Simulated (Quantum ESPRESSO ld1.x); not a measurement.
Input (ld1.x (Quantum ESPRESSO 7.5)):

```
 &input
    atom='At',
    iswitch=1,
    rel=2,
    dft='PW91',
    config='[Ar] 3d10 4s1 4p6 4d2 5d1 5s0 5p0 4f0 6d0',
    rel_dist='average',
    verbosity='high',
    lsmall=.true.,
    prefix='ld1',
    max_out_wfc=37,
    file_charge='ld1.rho',
 /
```

Command: `OMP_NUM_THREADS=1 ld1.x < ld1.in > ld1.out`

Output (excerpt):

```
     Program LD1 v.7.5 starts

     --------------------------- All-electron run ----------------------------

     dirac relativistic calculation

     atomic number is 85.00
     dft =PW91   lsd =0 sic =0 latt =0  beta=0.20 tr2=1.0E-14
     Exchange-correlation= PW91
                           (   1   4   2   2   0   0   0)
     mesh =2131 r(mesh) =  99.22091 a.u. xmin = -8.00 dx = 0.00800
     1 Ry =  13.60569312 eV, c = 137.03599908

     n l j   nl                  e(Ry)          e(Ha)          e(eV)
     Spin orbit split results
     1 0 0.5 1S 1( 2.00)   -7215.260065958   -3607.630032979 -98168.6142600
     2 0 0.5 2S 1( 2.00)   -1450.688333140    -725.344166570 -19737.6202778
     2 1 0.5 2P 1( 2.00)   -1401.922409330    -700.961204665 -19074.1260836
     2 1 1.5 2P 1( 4.00)   -1210.475069627    -605.237534813 -16469.3523304
     3 0 0.5 3S 1( 2.00)    -480.696664482    -240.348332241  -6540.2113022
     3 1 0.5 3P 1( 2.00)    -459.186096710    -229.593048355  -6247.5451182
     3 1 1.5 3P 1( 4.00)    -414.732266440    -207.366133220  -5642.7199454
     3 2 1.5 3D 1( 4.00)    -380.638525213    -190.319262607  -5178.8509648
     3 2 2.5 3D 1( 6.00)    -371.208889260    -185.604444630  -5050.5542318
     4 0 0.5 4S 1( 1.00)    -222.323311655    -111.161655827  -3024.8627525
     4 1 0.5 4P 1( 2.00)    -212.879217194    -106.439608597  -2896.3693014
     4 1 1.5 4P 1( 4.00)    -198.413098254     -99.206549127  -2699.5477264
     4 2 1.5 4D 1( 0.80)    -183.758098340     -91.879049170  -2500.1562949
     4 2 2.5 4D 1( 1.20)    -180.702388097     -90.351194048  -2458.5812390
     5 2 1.5 5D 1( 0.40)    -109.328633543     -54.664316772  -1487.4918375
     5 2 2.5 5D 1( 0.60)    -107.964339071     -53.982169536  -1468.9296656
     5 0 0.5 5S 1( 0.00)    -127.189625227     -63.594812614  -1730.5030093
     5 1 0.5 5P 1( 0.00)    -122.642747536     -61.321373768  -1668.6395867
     5 1 1.5 5P 1( 0.00)    -116.348630095     -58.174315048  -1583.0037564
     4 3 2.5 4F 1( 0.00)    -163.795757007     -81.897878504  -2228.5548047
     4 3 3.5 4F 1( 0.00)    -162.864643806     -81.432321903  -2215.8863642
     6 2 1.5 6D 1( 0.00)     -72.974013093     -36.487006547   -992.8620281
     6 2 2.5 6D 1( 0.00)     -72.229718244     -36.114859122   -982.7353808
     Averaged results
     1 0     1S 1( 2.00)   -7215.260065958   -3607.630032979 -98168.6142600
     2 0     2S 1( 2.00)   -1450.688333140    -725.344166570 -19737.6202778
     2 1     2P 1( 6.00)   -1274.290849528    -637.145424764 -17337.6102481
     3 0     3S 1( 2.00)    -480.696664482    -240.348332241  -6540.2113022
     3 1     3P 1( 6.00)    -429.550209863    -214.775104932  -5844.3283363
     3 2     3D 1(10.00)    -374.980743642    -187.490371821  -5101.8729250
     4 0     4S 1( 1.00)    -222.323311655    -111.161655827  -3024.8627525
     4 1     4P 1( 6.00)    -203.235137901    -101.617568950  -2765.1549181
     4 2     4D 1( 2.00)    -181.924672194     -90.962336097  -2475.2112614
     5 2     5D 1( 1.00)    -108.510056860     -54.255028430  -1476.3545344
     5 0     5S 1( 0.00)    -127.189625227     -63.594812614  -1730.5030093
     5 1     5P 1( 0.00)    -118.446669242     -59.223334621  -1611.5490332
     4 3     4F 1( 0.00)    -163.263692321     -81.631846160  -2221.3156958
     6 2     6D 1( 0.00)     -72.527436183     -36.263718092   -986.7860397

     final scf error:  8.9E-16 reached in  24 iterations

     Etot =  -42674.617039 Ry,  -21337.308520 Ha, -580617.743578 eV

     Ekin =   50931.677084 Ry,   25465.838542 Ha,  692960.768643 eV
     Encl = -101654.890171 Ry,  -50827.445086 Ha,-1383085.240119 eV
     Eh   =    8688.507166 Ry,    4344.253583 Ha,  118213.162199 eV
     Exc  =    -639.911118 Ry,    -319.955559 Ha,   -8706.434301 eV

     normalization and overlap integrals

     s(1S/1S) =  1.000000  <r> =   0.0153  <r2> =    0.0003  r(max) =   0.0093
     LC norm =  0.89371542 + SC norm =  0.10628458 =  1.00000000
     s(2S/2S) =  1.000000  <r> =   0.0635  <r2> =    0.0048  r(max) =   0.0542
     LC norm =  0.97530061 + SC norm =  0.02469939 =  1.00000000
     s(2P/2P) =  1.000000  <r> =   0.0519  <r2> =    0.0034  r(max) =   0.0400
     LC norm =  0.97521883 + SC norm =  0.02478117 =  1.00000000
     s(2P/2P) =  1.000000  <r> =   0.0612  <r2> =    0.0046  r(max) =   0.0477
     LC norm =  0.97843277 + SC norm =  0.02156723 =  1.00000000
     s(3S/3S) =  1.000000  <r> =   0.1633  <r2> =    0.0306  r(max) =   0.1522
     LC norm =  0.99142711 + SC norm =  0.00857289 =  1.00000000
     s(3P/3P) =  1.000000  <r> =   0.1539  <r2> =    0.0277  r(max) =   0.1416
     LC norm =  0.99149413 + SC norm =  0.00850587 =  1.00000000
     s(3P/3P) =  1.000000  <r> =   0.1699  <r2> =    0.0335  r(max) =   0.1571
     LC norm =  0.99239140 + SC norm =  0.00760860 =  1.00000000
     s(3D/3D) =  1.000000  <r> =   0.1469  <r2> =    0.0252  r(max) =   0.1226
     LC norm =  0.99254593 + SC norm =  0.00745407 =  1.00000000
     s(3D/3D) =  1.000000  <r> =   0.1517  <r2> =    0.0268  r(max) =   0.1256
     LC norm =  0.99278083 + SC norm =  0.00721917 =  1.00000000
     s(4S/4S) =  1.000000  <r> =   0.3296  <r2> =    0.1224  r(max) =   0.3254
     LC norm =  0.99627980 + SC norm =  0.00372020 =  1.00000000
     s(4P/4P) =  1.000000  <r> =   0.3251  <r2> =    0.1200  r(max) =   0.3203
     LC norm =  0.99635289 + SC norm =  0.00364711 =  1.00000000
     s(4P/4P) =  1.000000  <r> =   0.3488  <r2> =    0.1378  r(max) =   0.3442
     LC norm =  0.99663892 + SC norm =  0.00336108 =  1.00000000
     s(4D/4D) =  1.000000  <r> =   0.3356  <r2> =    0.1290  r(max) =   0.3280
     LC norm =  0.99679078 + SC norm =  0.00320922 =  1.00000000
     s(4D/4D) =  1.000000  <r> =   0.3421  <r2> =    0.1339  r(max) =   0.3333
     LC norm =  0.99686250 + SC norm =  0.00313750 =  1.00000000
     s(5D/5D) =  1.000000  <r> =   0.5937  <r2> =    0.3992  r(max) =   0.6171
     LC norm =  0.99823506 + SC norm =  0.00176494 =  1.00000000
     s(5D/5D) =  1.000000  <r> =   0.6020  <r2> =    0.4102  r(max) =   0.6221
     LC norm =  0.99826505 + SC norm =  0.00173495 =  1.00000000
     s(5S/5S) =  1.000000  <r> =   0.5643  <r2> =    0.3562  r(max) =   0.5835
     LC norm =  0.99799844 + SC norm =  0.00200156 =  1.00000000
     s(5P/5P) =  1.000000  <r> =   0.5655  <r2> =    0.3594  r(max) =   0.5835
     LC norm =  0.99803827 + SC norm =  0.00196173 =  1.00000000
     s(5P/5P) =  1.000000  <r> =   0.5967  <r2> =    0.3999  r(max) =   0.6171
     LC norm =  0.99815699 + SC norm =  0.00184301 =  1.00000000
     s(4F/4F) =  1.000000  <r> =   0.3109  <r2> =    0.1090  r(max) =   0.2707
     LC norm =  0.99715975 + SC norm =  0.00284025 =  1.00000000
     s(4F/4F) =  1.000000  <r> =   0.3138  <r2> =    0.1109  r(max) =   0.2729
     LC norm =  0.99718774 + SC norm =  0.00281226 =  1.00000000
     s(6D/6D) =  1.000000  <r> =   0.9116  <r2> =    0.9361  r(max) =   0.9815
     LC norm =  0.99886063 + SC norm =  0.00113937 =  1.00000000
     s(6D/6D) =  1.000000  <r> =   0.9213  <r2> =    0.9558  r(max) =   0.9974
     LC norm =  0.99887480 + SC norm =  0.00112520 =  1.00000000

     LC charge = 37.43193946 + SC charge =  0.56806054 = 38.00000000

     ------------------------ End of All-electron run ------------------------
```

Run on one thread of a shared host, so times are rough (Intel(R) Xeon(R) Processor @ 2.60GHz): 0.79 s of CPU time, 1.4 s wall, 24 iterations on 2131 mesh points.
